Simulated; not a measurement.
All-electron atom: Rg in [Rn] 5f14 6d9.75 7s1.25 (fractional occupations, a model configuration). Calculated with a radial shooting solver on a logarithmic mesh with Libxc functionals: Dirac Kohn-Sham, PBE, spin-unpolarised, spherical densities, finite nucleus; open shells are shared between the two j in proportion to 2j + 1; Fermi nuclear charge, rms radius 6.05 fm (estimated from 0.836 A^(1/3) + 0.57 fm).

Spin-orbit splittings of the eigenvalues, e(l+1/2) - e(l-1/2), with zeta = 2 splitting/(2l+1) and mean radii in bohr:

| shell | occ. | splitting (eV) | zeta (eV) | <r> j=l-1/2 | <r> j=l+1/2 |
|---|---|---|---|---|---|
| 2p | 6 | 10300 | 6866 | 0.03187 | 0.04508 |
| 3p | 6 | 2484 | 1656 | 0.1003 | 0.1239 |
| 3d | 10 | 429.5 | 171.8 | 0.1056 | 0.1120 |
| 4p | 6 | 704.5 | 469.7 | 0.2284 | 0.2715 |
| 4d | 10 | 115.0 | 45.98 | 0.2630 | 0.2745 |
| 4f | 14 | 33.67 | 9.621 | 0.2539 | 0.2593 |
| 5p | 6 | 199.7 | 133.2 | 0.4700 | 0.5552 |
| 5d | 10 | 28.44 | 11.38 | 0.5888 | 0.6146 |
| 5f | 14 | 5.824 | 1.664 | 0.7232 | 0.7410 |
| 6p | 6 | 39.96 | 26.64 | 1.023 | 1.265 |
| 6d | 9.75 | 2.751 | 1.100 | 1.753 | 1.932 |

Cost: the calculation behind this needed 0.19 s (wall time) on one thread (processor not recorded).
